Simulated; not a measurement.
Cost and result up the ladder for (LiMe)2 ring (C₂H₆Li₂) (10 atoms). The state is a singlet with charge 0. Geometry: PBE0-D4/def2-TZVP.

```xyz
10

Li    0.546   -0.859    0.349
C     0.045    0.700    1.649
Li   -0.509    0.879   -0.358
C    -0.039   -0.698   -1.650
H    -0.868    1.263    1.913
H     0.868    1.388    1.896
H     0.083   -0.057    2.452
H    -0.864   -1.403   -1.839
H    -0.130    0.039   -2.467
H     0.868   -1.254   -1.945
```

The program on 4 threads of Arm Neoverse V1 on a shared host. Times are rough, and most runs start from the orbitals of an earlier one. ωB97X-V/def2-TZVP serves as the yardstick here, not as an exact answer. Differences are given only for rows in sets of like size (and for xTB, whose basis is part of the method), since another set adds its own error. Binding counts from free atoms at the same level (Li doublet, C triplet, H doublet; other spins of the atoms weren't run), without zero-point energy or a counterpoise term.

LC-ωPBE has ω = 0.4 bohr⁻¹. HSE06 is defined as in plane-wave codes, on full-range PBE exchange. Correlated methods freeze 2 core orbitals; core or outer-core shells of Li are correlated, in sets that lack core-valence functions.

Correlated methods converge slowly with the basis.

| level | functions | wall time |
| --- | --- | --- |
| HF/STO-3G | 26 | 0.1 s |
| PBE0-D4/def2-SVP | 76 | 0.65 s |
| HF/def2-TZVP (with forces) | 126 | 0.7 s |
| LC-ωPBE/def2-TZVP | 126 | 0.95 s |
| PBE-D4/def2-SVP | 76 | 1 s |
| PBE0-D4/def2-TZVP | 126 | 1.2 s |
| HSE06-D4/def2-TZVP | 126 | 1.4 s |
| MP2/def2-TZVP | 126 | 1.4 s |
| r2SCAN-D4/def2-TZVP | 126 | 1.6 s |
| PBE-D4/def2-TZVP | 126 | 1.9 s |
| ωB97X-V/def2-TZVP | 126 | 3.7 s |
| B97M-V/def2-TZVP | 126 | 3.9 s |
| CCSD(T)/def2-TZVPP | 184 | 24 s |

Estimate what each level gives for the binding energy per atom (eV).


```json
{"level": "HF/STO-3G", "binding energy per atom (eV)": "2.93", "difference from ωB97X-V/def2-TZVP (eV)": "–"}
{"level": "PBE0-D4/def2-SVP", "binding energy per atom (eV)": "3.28", "difference from ωB97X-V/def2-TZVP (eV)": "–"}
{"level": "HF/def2-TZVP (with forces)", "binding energy per atom (eV)": "2.42", "difference from ωB97X-V/def2-TZVP (eV)": "-0.84"}
{"level": "LC-ωPBE/def2-TZVP", "binding energy per atom (eV)": "3.24", "difference from ωB97X-V/def2-TZVP (eV)": "-0.02"}
{"level": "PBE-D4/def2-SVP", "binding energy per atom (eV)": "3.31", "difference from ωB97X-V/def2-TZVP (eV)": "–"}
{"level": "PBE0-D4/def2-TZVP", "binding energy per atom (eV)": "3.26", "difference from ωB97X-V/def2-TZVP (eV)": "-0.01"}
{"level": "HSE06-D4/def2-TZVP", "binding energy per atom (eV)": "3.26", "difference from ωB97X-V/def2-TZVP (eV)": "0.00"}
{"level": "MP2/def2-TZVP", "binding energy per atom (eV)": "3.14", "difference from ωB97X-V/def2-TZVP (eV)": "-0.13"}
{"level": "r2SCAN-D4/def2-TZVP", "binding energy per atom (eV)": "3.26", "difference from ωB97X-V/def2-TZVP (eV)": "0.00"}
{"level": "PBE-D4/def2-TZVP", "binding energy per atom (eV)": "3.29", "difference from ωB97X-V/def2-TZVP (eV)": "0.03"}
{"level": "ωB97X-V/def2-TZVP", "binding energy per atom (eV)": "3.26", "difference from ωB97X-V/def2-TZVP (eV)": "0.00"}
{"level": "B97M-V/def2-TZVP", "binding energy per atom (eV)": "3.28", "difference from ωB97X-V/def2-TZVP (eV)": "0.02"}
{"level": "CCSD(T)/def2-TZVPP", "binding energy per atom (eV)": "3.21", "difference from ωB97X-V/def2-TZVP (eV)": "-0.05"}
```
